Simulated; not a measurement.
The input:
Input:
```yaml
crystal:
  periodic: [false, false, false]
  atoms:
    - {symbol: N, position_ang: [-0.00000000, -0.00000000, -0.69049269]}
    - {symbol: O, position_ang: [0.00000000, 0.00000000, 0.60418110]}
basis:
  gaussian:
    orbitals: def2-SVP
total_charge: -1
magnetization: {spin_polarized: false}
correlation: {method: ccsd_t}
```

Problem. What does this run give for the T1 diagnostic, total energy?

Solution. 
```
Item                   Result
-------------  --------------
T1 diagnostic           0.025
total energy   -258.767393 Ry
```

The input without spin polarization makes NO⁻ a closed-shell singlet. Its ground state is a triplet, as in isoelectronic O₂, so these values belong to an excited state. A gas-phase anion may also not be bound at this level; its values then depend on the basis.
